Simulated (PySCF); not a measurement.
Planning a shielding job on `C=CC[Se][GeH2][C](=C)C`.

Method: GIAO PBE0/pcSseg-1 NMR shielding, non-relativistic, gas phase (PySCF 2.14.0, density-fitted response routines). Geometry: GFN2-xTB. Work: shieldings, charges and field gradients, density and orbital grids written, density fitting. The command runs a driver script over a list of jobs; the input below is this job's line of settings and its coordinates in Å.

Command:
```bash
OMP_NUM_THREADS=1 python probes_run.py task.json out
```

Input:
```
{"job": {"kind": "nmr", "xc": "PBE0", "basis": "pcSseg-1"}, "charge": 0, "multiplicity": 1}
C     -4.279594     0.656684     0.306444
C     -3.615327     0.040354    -0.655631
C     -2.352501    -0.699993    -0.437205
Se    -0.829046     0.299855    -1.276044
Ge     0.849788    -0.632977     0.055547
C      2.575579     0.260702    -0.265590
C      2.674677     1.213725    -1.178514
C      3.725149    -0.193042     0.574497
H     -3.938599     0.642215     1.329268
H     -5.192649     1.192684     0.114330
H     -3.965532     0.073852    -1.679735
H     -2.368560    -1.680548    -0.914384
H     -2.120344    -0.798064     0.624349
H      0.951864    -2.136695    -0.172234
H      0.430483    -0.528286     1.517396
H      3.600861     1.731653    -1.380497
H      1.819446     1.518303    -1.766261
H      4.630305     0.362557     0.337073
H      3.908235    -1.255643     0.414337
H      3.490617    -0.056659     1.630425
```

Hardware: one thread, Arm Neoverse V2 (aarch64), no GPU, shared host with 96 logical CPUs at a one-minute load of 65. PySCF's memory limit was set to 1280 MB.

**Question.** How large is the basis?

**Answer.** 244 functions for 114 electrons, with 1405 fitting functions; the fitted three-index integrals, 1405 × 244 × 245/2 numbers of 8 bytes, come to 320 MiB.

**Question.** Estimate the wall time.

**Answer.** About 79 s. The SCF took 12 cycles.

**Question.** How much memory does it need at the peak?

**Answer.** About 1.1 GiB. Peak memory is the resident size of the whole Python process, interpreter and libraries included.

**Question.** At this speed, how long would 100 such jobs take on 64 cores, one job a core?

**Answer.** 100/64 gives 2 rounds of 79 s, about 2.6 min of wall time and 2.2 core-hours, if the jobs don't slow each other.

The SCF part of the output:
```
coarse grid: 75496 points
cycle   1  E = -4712.9480375272  dE = -9.629e-01  |g| = 1.132e+00  |ddm| = 4.217e+00
cycle   2  E = -4712.9193764159  dE =  2.866e-02  |g| = 1.029e+00  |ddm| = 1.128e+00
cycle   3  E = -4713.0389717115  dE = -1.196e-01  |g| = 1.789e-01  |ddm| = 7.939e-01
cycle   4  E = -4713.0439382358  dE = -4.967e-03  |g| = 4.279e-02  |ddm| = 1.827e-01
cycle   5  E = -4713.0442112565  dE = -2.730e-04  |g| = 1.561e-02  |ddm| = 4.740e-02
cycle   6  E = -4713.0442744255  dE = -6.317e-05  |g| = 3.221e-03  |ddm| = 1.600e-02
cycle   7  E = -4713.0442767055  dE = -2.280e-06  |g| = 9.988e-04  |ddm| = 3.362e-03
final grid: 157824 points
cycle   8  E = -4713.0442865608  dE =  7.759e-08  |g| = 1.309e-03  |ddm| = 3.081e-03
cycle   9  E = -4713.0442862842  dE =  2.766e-07  |g| = 1.788e-03  |ddm| = 2.947e-03
cycle  10  E = -4713.0442869351  dE = -6.509e-07  |g| = 2.034e-04  |ddm| = 1.538e-03
cycle  11  E = -4713.0442869467  dE = -1.159e-08  |g| = 3.298e-05  |ddm| = 2.211e-04
cycle  12  E = -4713.0442869469  dE = -1.992e-10  |g| = 5.133e-06  |ddm| = 2.601e-05
converged SCF energy = -4713.0442869469
```

On the final grid dE counts from the start density on that grid.

Other jobs ran on the host; a repeat could differ by tens of per cent or more.
